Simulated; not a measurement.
Neutral radium, 88 electrons, occupied as [Rn] 7s2. All-electron calculation, scalar-relativistic Kohn-Sham, PBE, spin-polarised, spherical densities, point nucleus; hard spherical wall at 7 bohr. Program: a radial shooting solver on a logarithmic mesh with Libxc functionals.

Normalised radial functions P(r) = r R(r), r in bohr:

```
   r/bohr * 6p, o 7s, + 6d (the largest magnitude, 0.808, reaches the edge; | marks zero, & curves that meet)
 0.001625                             &o
 0.001877                             &o
 0.002185                             &o
 0.002544                             &o
 0.002961                             &o
  0.00342                             &o
 0.003982                             &o
 0.004635                             +&
 0.005353                             +&
 0.006232                             +&
 0.007255                             +&
 0.008378                             +&
 0.009754                             +o*
  0.01136                             +o*
  0.01311                             +o *
  0.01527                             &  *
  0.01777                             &  *
  0.02053                            o+   *
  0.02389                            o|+  *
  0.02782                           o |+   *
  0.03213                           o |+   *
   0.0374                           o |+  *
  0.04354                           o | + *
  0.05028                           o | +*
  0.05854                            o|* +
  0.06815                            *o  +
  0.07933                          *  |o +
  0.09162                        *    | o+
   0.1067                       *     |  &
   0.1242                       *     |  &
   0.1434                        *    |+o
   0.1669                           * +o
   0.1944                           & | *
   0.2245                         +o  |     *
   0.2613                        +o   |        *
   0.3042                        +o   |        *
   0.3513                         + o |     *
    0.409                           + |&
   0.4761                       *     |+  o
   0.5499                  *          |   + o
   0.6401               *             |     o+
   0.7452                 *           |  o    +
   0.8606                      *     o|       +
    1.002                       o     |*   +
    1.166                    o        |+         *
    1.347                   o      +  |                  *
    1.568                     &       |                        *
    1.826                +        o   |                          *
    2.125             +               |  o                     *
    2.454           +                 |        o            *
    2.857          +                  |              o *
    3.326          +                  |          *       o
    3.842           +                 |      *             o
    4.472              +              |   *              o
    5.207                  +          | *            o
    6.013                       +     |*      o
        7                             &
```

6p: eigenvalue -14.982 eV, 4 radial nodes at r = 0.0631, 0.180, 0.419, 0.978 bohr, <r> = 2.11 bohr, 90 % of the charge inside 3.08 bohr. 7s: eigenvalue -1.362 eV, 6 radial nodes at r = 0.0166, 0.0677, 0.174, 0.384, 0.835, 2.00 bohr, <r> = 3.92 bohr, 90 % of the charge inside 5.32 bohr. 6d (empty): eigenvalue 0.447 eV, 3 radial nodes at r = 0.165, 0.449, 1.22 bohr, <r> = 3.40 bohr, 90 % of the charge inside 4.96 bohr.

The calculation behind this took 0.33 s on one thread (processor not recorded).
